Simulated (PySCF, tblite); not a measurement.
Isomers of C4H6F2O2Si, one GFN2-xTB conformer each. Single-point energies are computed at PBE0/pcSseg-1 (PySCF, gas phase, no added dispersion term), electronic only.

Question: Rank them by PBE0/pcSseg-1 energy, lowest first (kJ/mol).
A. `[O:1]=[C:2]1[CH2:3][CH:4]([O:5][SiH:6]([F:7])[F:8])[CH2:9]1` with C3–C4–O5–Si6 151°, C4–O5–Si6–F7 -65°, O1–C2–C3–C4 -169°, C2–C3–C4–O5 -128°, C3–C4–C9–C2 8°, O1–C2–C9–C4 169°
B. `[O:1]=[CH:2][C@@:3]1([F:4])[CH2:5][O:6][SiH2:7][C@H:8]1[F:9]` with O1–C2–C3–F4 173°, C2–C3–C5–O6 81°, C3–C5–O6–Si7 17°, C5–O6–Si7–C8 5°, O6–Si7–C8–F9 -145°
C. `[F:1][CH2:2][O:3][C@H:4]1[CH:5]=[C:6]([F:7])[SiH2:8][O:9]1` with F1–C2–O3–C4 -73°, C2–O3–C4–C5 174°
D. `[CH2:1]=[C:2]1[O:3][SiH2:4][C@@H:5]([CH:6]([F:7])[F:8])[O:9]1` with Si4–C5–C6–F7 37°
E. `[CH3:1][C:2]([SiH2:3][O:4][CH:5]=[O:6])=[C:7]([F:8])[F:9]` with C1–C2–Si3–O4 17°, C2–Si3–O4–C5 -74°, Si3–O4–C5–O6 1°
F. `[F:1][CH:2]([F:3])[C:4]1=[CH:5][O:6][SiH2:7][CH2:8][O:9]1` with F1–C2–C4–C5 -67°, C4–C5–O6–Si7 4°, C5–O6–Si7–C8 -24°, O6–Si7–C8–O9 44°, Si7–C8–O9–C4 -47°

Answer: A (0.0), E (286.3), D (353.7), C (369.1), B (370.8), F (384.8).

As drawn, the lowest has a four-membered ring, a C=O bond and an Si–F bond, which the highest lacks; the highest has two fluorines on one carbon, an Si–C bond and a C=C bond outside aromatic rings, which the lowest lacks. Neighbours about 10 kJ/mol apart or less (FCO[C@H]1C=C(F)[SiH2]O1 and O=C[C@@]1(F)CO[SiH2][C@H]1F) can change places with a better method, another conformer or zero-point energy. GFN2-xTB itself gives, in the same order: 0.0, 343.6, 316.0, 350.5, 364.2, 345.3. Both levels put the same isomer lowest; measured from each level's own lowest isomer, the values differ by up to 57.3 kJ/mol (CC([SiH2]OC=O)=C(F)F: 343.6 against 286.3).

Which frontier levels, dipoles and rotational constants go with these structures?

```tsv
SMILES	HOMO (eV, PBE0/pcSseg-1)	LUMO (eV)	dipole (D)	A, B, C (MHz)
O=C1CC(O[SiH](F)F)C1	-7.52	-0.96	3.14	3493, 681.6, 622.9
CC([SiH2]OC=O)=C(F)F	-7.61	-0.42	1.58	2812, 756.5, 641.6
C=C1O[SiH2][C@@H](C(F)F)O1	-6.42	-0.37	1.95	2448, 1052, 895.9
FCO[C@H]1C=C(F)[SiH2]O1	-7.97	-0.45	1.58	3088, 766.1, 656.5
O=C[C@@]1(F)CO[SiH2][C@H]1F	-7.98	-1.44	1.73	1758, 1398, 1249
FC(F)C1=CO[SiH2]CO1	-6.49	-0.14	3.47	3067, 830.2, 747.0
```

What happens when harmonic zero-point energies from GFN2-xTB frequencies are added?

```
                     SMILES  ZPE (kJ/mol)  electronic (kJ/mol)  with ZPE (kJ/mol)
       O=C1CC(O[SiH](F)F)C1         258.7                  0.0                0.0
       CC([SiH2]OC=O)=C(F)F         244.8                286.3              272.5
 C=C1O[SiH2][C@@H](C(F)F)O1         250.4                353.7              345.4
    FCO[C@H]1C=C(F)[SiH2]O1         251.1                369.1              361.5
O=C[C@@]1(F)CO[SiH2][C@H]1F         249.8                370.8              361.9
        FC(F)C1=CO[SiH2]CO1         250.8                384.8              376.9
```

The zero-point energies span 13.9 kJ/mol. The order is unchanged.

Wall-clock times with 15 atoms in the input: PBE0/pcSseg-1 NMR shielding in PySCF (6 runs), 40 to 73 s each. They ran on one thread of various Arm Neoverse and Intel Xeon processors (where recorded). Some hosts were shared with other jobs, which can slow a run.
